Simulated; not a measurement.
Input:

Input:
```yaml
crystal:
  periodic: [false, false, false]
  atoms:
    - {symbol: Ga, position_ang: [-0.00000000, -0.00000000, -0.80876693]}
    - {symbol: P, position_ang: [0.00000000, 0.00000000, 1.67145166]}
basis:
  gaussian:
    orbitals: def2-TZVPD
hamiltonian:
  xc: {name: PBE-QIDH}
magnetization: {spin_polarized: true, initial_magnetization: 2}
correlation: {electrons: outside_noble_gas}
```

### Question
Predict the final energy of triplet GaP. The second-order step leaves 19 core orbitals uncorrelated, the Ga 3d shell among them.

### Answer
-2265.27748 Eh (PBE-QIDH/def2-TZVPD). The basis has 97 functions.
